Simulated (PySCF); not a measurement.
17O chemical shifts

- σ from GIAO-PBE0/pcSseg-1
- geometry: GFN2-xTB
- program: PySCF
- one conformer, non-relativistic, one averaged value for each set of equivalent atoms, in vacuum

Shieldings were converted by a linear fit to measured shifts: 17O: δ = 266.70 − 0.911σ (rms 10.7 ppm, 155 shifts, 12.2 ppm with the 3 outliers that the fit left out vs liquid water, solution or neat liquid). Occasional misses reach two or three times the rms, and more in compound classes unlike the fitted ones.

Task: Give the 17O shifts of `CC(=O)[C@@H](S)CC[SiH2]O`, `C=CCOC(=O)C(=O)O[SiH3]`, `O=C1C=C(C2CC2)C(=O)C1`, `COCC(F)(F)S(=O)(=O)Cl`, `CO/C=C(\OC)O[SiH3]`.

Result: 
| compound | environment | δ (ppm) |
| --- | --- | --- |
| [CH3:1][C:2](=[O:3])[C@@H:4]([SH:5])[CH2:6][CH2:7][SiH2:8][OH:9] | O3: ketone oxygen | 523.4 |
| [CH3:1][C:2](=[O:3])[C@@H:4]([SH:5])[CH2:6][CH2:7][SiH2:8][OH:9] | O9: oxygen bonded to Si, H | -23.5 |
| [CH2:1]=[CH:2][CH2:3][O:4][C:5](=[O:6])[C:7](=[O:8])[O:9][SiH3:10] | O8: carbonyl oxygen | 372.0 |
| [CH2:1]=[CH:2][CH2:3][O:4][C:5](=[O:6])[C:7](=[O:8])[O:9][SiH3:10] | O6: ester carbonyl oxygen | 368.9 |
| [CH2:1]=[CH:2][CH2:3][O:4][C:5](=[O:6])[C:7](=[O:8])[O:9][SiH3:10] | O4: ester alkoxy oxygen | 159.5 |
| [CH2:1]=[CH:2][CH2:3][O:4][C:5](=[O:6])[C:7](=[O:8])[O:9][SiH3:10] | O9: oxygen bonded to C, Si | 125.9 |
| [O:1]=[C:2]1[CH:3]=[C:4]([CH:5]2[CH2:6][CH2:7]2)[C:8](=[O:9])[CH2:10]1 | O1: ketone oxygen | 571.6 |
| [O:1]=[C:2]1[CH:3]=[C:4]([CH:5]2[CH2:6][CH2:7]2)[C:8](=[O:9])[CH2:10]1 | O9: ketone oxygen | 564.4 |
| [CH3:1][O:2][CH2:3][C:4]([F:5])([F:6])[S:7](=[O:8])(=[O:9])[Cl:10] | O8/9: S=O oxygen (×2) | 224.1 |
| [CH3:1][O:2][CH2:3][C:4]([F:5])([F:6])[S:7](=[O:8])(=[O:9])[Cl:10] | O2: ether oxygen | -34.3 |
| [CH3:1][O:2]/[CH:3]=[C:4](\[O:5][CH3:6])[O:7][SiH3:8] | O5: ether oxygen | 55.4 |
| [CH3:1][O:2]/[CH:3]=[C:4](\[O:5][CH3:6])[O:7][SiH3:8] | O7: oxygen bonded to C, Si | 35.1 |
| [CH3:1][O:2]/[CH:3]=[C:4](\[O:5][CH3:6])[O:7][SiH3:8] | O2: ether oxygen | -9.0 |

Timing: 5 timed runs behind this (PBE0/pcSseg-1 NMR shielding; inputs of 15 to 21 atoms) took 38 s to 2.4 min of wall time each (median 1.8 min), on one thread of Arm Neoverse N1 or Intel Xeon at 2.5 GHz (where recorded). Some hosts were shared with other jobs.
